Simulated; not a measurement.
Starting geometry of a relaxation: CH6Cl2Si2 (intended: SMILES [SiH3][C@H](Cl)[SiH2]Cl), flat 2D drawing with 0.05 A of noise.

```xyz
11

Si    -1.2734     0.3245     0.0355
C      0.0376    -1.0212     0.0076
Cl    -1.2213    -2.4135    -0.0891
Si     1.4620     0.3375    -0.0206
Cl     2.6578     1.6864    -0.0317
H     -2.3906    -0.6329    -0.0354
H     -0.4095     1.4770     0.0335
H     -2.3803     1.2916     0.0072
H      0.8133    -1.7783     0.0421
H      0.3958     1.4640     0.0316
H      2.3086    -0.7350     0.0193
```
Charge 0, spin multiplicity 1.

Method: PBE0/def2-TZVP, restricted.

After 26 energy evaluations the energy has fallen by 255.7 kcal/mol and the intended bonds are there, as the stereoisomer [SiH3][C@@H](Cl)[SiH2]Cl. The end point (C1): minimum.

Final geometry:
Bond lengths (Å): Si1–C2 1.890, Si1–H6 1.484, Si1–H7 1.481, Si1–H8 1.488, C2–Cl3 1.796, C2–Si4 1.875, C2–H9 1.096, Si4–Cl5 2.051, Si4–H10 1.484, Si4–H11 1.480; angles (°): C2–Si1–H6 108.7, C2–Si1–H7 109.8, C2–Si1–H8 108.3, H6–Si1–H7 110.2, H6–Si1–H8 109.6, H7–Si1–H8 110.1, Si1–C2–Cl3 108.3, Si1–C2–Si4 116.7, Si1–C2–H9 108.3, Cl3–C2–Si4 109.6, Cl3–C2–H9 106.7, Si4–C2–H9 106.7, C2–Si4–Cl5 110.5, C2–Si4–H10 108.5, C2–Si4–H11 110.4, Cl5–Si4–H10 108.0, Cl5–Si4–H11 108.3, H10–Si4–H11 111.1.

Another start of this set ends 1.20 kcal/mol lower at this level (same bonds; that end against this one: another conformation, Cl–C–Si–Cl torsions 178° against 70°; C1). Bonds are judged by distance (1.2 times the sum of covalent radii, 1.32 for bridging hydrogen, 1.5 where pieces are held stiffly; atoms across a flat four-ring of two O, N, S or halogen bridges, and doubly bridged s-block atoms, are not joined).
